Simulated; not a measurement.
All-electron atom: the protactinium ion Pa4+ in [Xe] 4f14 5d10 5f1 6s1.5 6p6 7p0.5 (fractional occupations, a model configuration). Method: scalar-relativistic Kohn-Sham, exchange-only r2SCAN, spin-polarised, spherical densities, finite nucleus; open shells are filled with parallel spins first (spin-orbit coupling, left out, can overturn this in heavy ions); meta-GGA in the generalised Kohn-Sham scheme; Fermi nuclear charge, rms radius 5.6995 fm; computed with a radial shooting solver on a logarithmic mesh with Libxc functionals.

Local quantities along the radius. ELF = 1/(1 + alpha^2) is the electron localisation function; alpha = (tau - tau_W)/tau_unif compares the Pauli kinetic energy density with that of the uniform gas (summed over spins). tau is taken from the large components.

```
   r/bohr * ELF (the largest magnitude, 1, reaches the edge; | marks zero)
0.0008829 |                                                      *
 0.001216 |                                                      *
 0.001661 |                                                      *
 0.002287 |                                                      *
 0.003125 |                                                      *
 0.004304 |                                                      *
 0.005879 |                                                     *
 0.008096 |                                                   *
  0.01106 |                                           *
  0.01523 |                        *
  0.02081 |                  *
  0.02866 |                             *
  0.03915 |                                        *
  0.05392 |                                 *
  0.07366 |                  *
   0.1014 |                              *
   0.1386 |                                     *
   0.1908 |                 *
   0.2607 |                             *
    0.359 |                                     *
   0.4905 |                  *
   0.6755 |                              *
   0.9228 |                              *
    1.271 |                  *
    1.736 |                                   *
    2.391 |                      *
    3.266 | *
    4.498 |         *
    6.145 | *
    8.463 *
```

On this mesh the ELF has minima near r = 0.021, 0.074, 0.19, 0.49, 1.3, 3.3 bohr, which separate the shells, and maxima near 0.039 (0.74), 0.14 (0.69), 0.31 (0.70), 0.79 (0.66), 2.0 (0.66), 4.5 (0.18).

Cost: the calculation behind this took 0.33 s of wall time on one thread of Intel Xeon Platinum 8488C. The host was shared with other jobs, which can slow a run.
